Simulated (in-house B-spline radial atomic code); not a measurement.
Md V (Md4+): [Rn] (5f5/2)4 (5f7/2)7 (an excited or competing configuration)

All numbers are computed (Dirac-Hartree-Fock, average of the jj configuration; Fermi nucleus of rms radius 5.89206 fm) with a radial B-spline atomic code at the basis-set limit, not measured.

Z_r = [3n² - l(l+1)]/(2<r>); Z_e = n√(-2ε); the last column is Slater's effective charge. Values are occupation-weighted means over j. An effective charge above Z reflects the relativistic contraction of the inner shells.

```json
{"shell": "1s", "electrons": "2", "ε (eV)": "-146720", "<r> (bohr)": "0.01181", "Z_r": "127.00", "Z_e": "103.85", "Slater": "100.70"}
{"shell": "2s", "electrons": "2", "ε (eV)": "-28675", "<r> (bohr)": "0.04864", "Z_r": "123.36", "Z_e": "91.82", "Slater": "96.85"}
{"shell": "2p", "electrons": "6", "ε (eV)": "-23615", "<r> (bohr)": "0.0465", "Z_r": "107.53", "Z_e": "83.32", "Slater": "96.85"}
{"shell": "3s", "electrons": "2", "ε (eV)": "-7577.7", "<r> (bohr)": "0.1273", "Z_r": "106.09", "Z_e": "70.80", "Slater": "89.75"}
{"shell": "3p", "electrons": "6", "ε (eV)": "-6163.6", "<r> (bohr)": "0.1326", "Z_r": "94.30", "Z_e": "63.85", "Slater": "89.75"}
{"shell": "3d", "electrons": "10", "ε (eV)": "-4836.5", "<r> (bohr)": "0.1232", "Z_r": "85.21", "Z_e": "56.56", "Slater": "79.85"}
{"shell": "4s", "electrons": "2", "ε (eV)": "-2116.4", "<r> (bohr)": "0.2744", "Z_r": "87.46", "Z_e": "49.89", "Slater": "73.25"}
{"shell": "4p", "electrons": "6", "ε (eV)": "-1642.8", "<r> (bohr)": "0.2966", "Z_r": "77.55", "Z_e": "43.95", "Slater": "73.25"}
{"shell": "4d", "electrons": "10", "ε (eV)": "-1145", "<r> (bohr)": "0.3094", "Z_r": "67.87", "Z_e": "36.69", "Slater": "61.85"}
{"shell": "4f", "electrons": "14", "ε (eV)": "-683.63", "<r> (bohr)": "0.2995", "Z_r": "60.10", "Z_e": "28.35", "Slater": "50.45"}
{"shell": "5s", "electrons": "2", "ε (eV)": "-543.48", "<r> (bohr)": "0.5602", "Z_r": "66.94", "Z_e": "31.60", "Slater": "43.35"}
{"shell": "5p", "electrons": "6", "ε (eV)": "-386.83", "<r> (bohr)": "0.6288", "Z_r": "58.05", "Z_e": "26.66", "Slater": "43.35"}
{"shell": "5d", "electrons": "10", "ε (eV)": "-212.96", "<r> (bohr)": "0.7311", "Z_r": "47.19", "Z_e": "19.78", "Slater": "29.85"}
{"shell": "6s", "electrons": "2", "ε (eV)": "-120.19", "<r> (bohr)": "1.218", "Z_r": "44.32", "Z_e": "17.83", "Slater": "13.90"}
{"shell": "6p", "electrons": "6", "ε (eV)": "-77.503", "<r> (bohr)": "1.471", "Z_r": "36.02", "Z_e": "14.32", "Slater": "13.90"}
{"shell": "5f", "electrons": "11", "ε (eV)": "-61.4", "<r> (bohr)": "0.9914", "Z_r": "31.77", "Z_e": "10.62", "Slater": "19.50"}
```

The least bound orbital is 5f7/2 at -60.68 eV, while the most diffuse is 6p3/2 (<r> = 1.545 bohr against 1 bohr): energy order and size order differ.

For the 1s electron the small component carries 15.9 % of the norm, the zero-frequency Breit interaction raises the level by 713 eV, self-energy by 518.4 eV, and vacuum polarisation lowers it by 149.9 eV.

The run behind this needed 1.9 s on one thread (processor not recorded).
